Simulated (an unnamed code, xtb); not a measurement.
Stretching the B1–H2 bond in BF2H (SMILES FBF) (multiplicity 1 held, fragments rigid). Energies count from the point at 1.187 Å.
Geometry at that point (charge 0, multiplicity 1):
```xyz
4

B     -0.235    -0.385     0.082
H     -0.844    -1.382     0.294
F      0.899    -0.139     0.705
F     -0.675     0.506    -0.783
```

```json
[
 {"level": "GFN2-xTB", "energy at R = 3.798 Å (kcal/mol)": "130.07", "cost": "-"},
 {"level": "R-HF/cc-pVDZ", "energy at R = 3.798 Å (kcal/mol)": "193.29", "cost": "-"},
 {"level": "U-HF/cc-pVDZ", "energy at R = 3.798 Å (kcal/mol)": "93.16", "cost": "-"},
 {"level": "R-MP2/cc-pVDZ", "energy at R = 3.798 Å (kcal/mol)": "144.88", "cost": "-"},
 {"level": "U-MP2/cc-pVDZ", "energy at R = 3.798 Å (kcal/mol)": "108.17", "cost": "-"},
 {"level": "R-SCS-MP2/cc-pVDZ", "energy at R = 3.798 Å (kcal/mol)": "137.42", "cost": "-"},
 {"level": "U-SCS-MP2/cc-pVDZ", "energy at R = 3.798 Å (kcal/mol)": "110.76", "cost": "-"},
 {"level": "R-CCSD/cc-pVDZ", "energy at R = 3.798 Å (kcal/mol)": "120.39", "cost": "-"},
 {"level": "U-CCSD/cc-pVDZ", "energy at R = 3.798 Å (kcal/mol)": "111.48", "cost": "-"},
 {"level": "R-CCSD(T)/cc-pVDZ", "energy at R = 3.798 Å (kcal/mol)": "105.45", "cost": "-"},
 {"level": "U-CCSD(T)/cc-pVDZ", "energy at R = 3.798 Å (kcal/mol)": "111.43", "cost": "-"},
 {"level": "R-CCSDT/cc-pVDZ", "energy at R = 3.798 Å (kcal/mol)": "111.56", "cost": "-"},
 {"level": "R-CCSDT(Q)/cc-pVDZ", "energy at R = 3.798 Å (kcal/mol)": "110.65", "cost": "-"},
 {"level": "CASSCF(2,2)/cc-pVDZ", "energy at R = 3.798 Å (kcal/mol)": "101.73", "cost": "-"},
 {"level": "SC-NEVPT2 on CASSCF(2,2)/cc-pVDZ", "energy at R = 3.798 Å (kcal/mol)": "106.98", "cost": "×1"},
 {"level": "FIC-NEVPT4(SD) on CASSCF(2,2)/cc-pVDZ", "energy at R = 3.798 Å (kcal/mol)": "110.73", "cost": "×1"},
 {"level": "FIC-MRCISD on CASSCF(2,2)/cc-pVDZ", "energy at R = 3.798 Å (kcal/mol)": "109.73", "cost": "-"},
 {"level": "FIC-MRCISD+Q on CASSCF(2,2)/cc-pVDZ", "energy at R = 3.798 Å (kcal/mol)": "111.13", "cost": "×2"}
]
```

The rows run from 93.16 (U-HF/cc-pVDZ) to 193.29 kcal/mol (R-HF/cc-pVDZ). In cc-pVDZ the value moves U-HF 93.16, U-MP2 108.17, U-CCSD 111.48, U-CCSD(T) 111.43, a shift of 18.27 from U-HF to U-CCSD(T). At this distance R-CCSD ends too high (120.39) and R-CCSD(T) falls too low (105.45), against 111.43 from U-CCSD(T) and 111.13 from FIC-MRCISD+Q: both are failures of these methods on a closed-shell reference at a broken bond, not the bond's true energy.

Restricted levels (R-, RO-) in cc, def2 and unpolarised 6-31G sets keep to the state of the molecule at rest. U- levels take the lowest unrestricted solution at each point, which mixes spins at long bonds. Active spaces are followed from a long bond inwards. Curves can end on different states.

Correlated levels freeze the cores.

Doubts at one or more of the structures used: a restricted determinant that unrestricted orbitals would lower (R-HF/cc-pVDZ, R-MP2/cc-pVDZ, R-SCS-MP2/cc-pVDZ, R-CCSD/cc-pVDZ, R-CCSD(T)/cc-pVDZ, R-CCSDT/cc-pVDZ, R-CCSDT(Q)/cc-pVDZ); a spin-contaminated determinant (U-HF/cc-pVDZ, U-MP2/cc-pVDZ, U-SCS-MP2/cc-pVDZ, U-CCSD/cc-pVDZ, U-CCSD(T)/cc-pVDZ); other coupled-cluster roots lie near (R-CCSD/cc-pVDZ, R-CCSD(T)/cc-pVDZ, R-CCSDT/cc-pVDZ, R-CCSDT(Q)/cc-pVDZ).

Programs: unnamed code (Gaussian orbitals); xtb for the GFN methods. Each number belongs to the level named beside it. The GFN methods have no spin term and hold the electronic entropy of 300 K.

Costs are rough ratios of core time to SC-NEVPT2 on CASSCF(2,2)/cc-pVDZ (about 0.9 s over the structures, on one shared machine); a dash marks a level with no comparable run of its own.

The unnamed code is a first-principles code.
